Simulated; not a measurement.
Hs IV, 105 electrons, occupied as [Rn] 5f14 6d5 (not the ground configuration). Calculated with a radial shooting solver on a logarithmic mesh with Libxc functionals: Dirac Kohn-Sham, XLYP, spin-unpolarised, spherical densities, finite nucleus; open shells are shared between the two j in proportion to 2j + 1; Fermi nuclear charge, rms radius 5.97 fm (estimated from 0.836 A^(1/3) + 0.57 fm).

Radial electron density D(r) = 4 pi r^2 rho(r):

| r (bohr) | D(r) (e/bohr) |
|---|---|
| 0.0008664 | 50.18 |
| 0.001184 | 69.59 |
| 0.001617 | 93.76 |
| 0.002209 | 121.8 |
| 0.003018 | 150.7 |
| 0.004156 | 175.8 |
| 0.005678 | 188.4 |
| 0.007757 | 184.7 |
| 0.0106 | 169.1 |
| 0.01448 | 159.8 |
| 0.01978 | 176.0 |
| 0.02702 | 208.4 |
| 0.03691 | 213.5 |
| 0.05043 | 184.5 |
| 0.06889 | 189.6 |
| 0.09412 | 219.2 |
| 0.1286 | 176.6 |
| 0.1771 | 152.1 |
| 0.2419 | 165.7 |
| 0.3305 | 97.75 |
| 0.4515 | 66.05 |
| 0.6168 | 61.70 |
| 0.8427 | 36.97 |
| 1.151 | 19.74 |
| 1.573 | 9.184 |
| 2.149 | 3.184 |
| 2.935 | 0.7327 |
| 4.01 | 0.08399 |
| 5.478 | 0.002913 |

D(r) has 5 maxima, at r = 0.00620, 0.0327, 0.0941, 0.223, 0.517 bohr, and minima at 0.0142, 0.0578, 0.162, 0.444 bohr, inside which lie 2.20, 10.66, 30.23, 63.49 electrons.

Timing: the run behind this took 0.27 s (wall time) on one thread (processor not recorded).
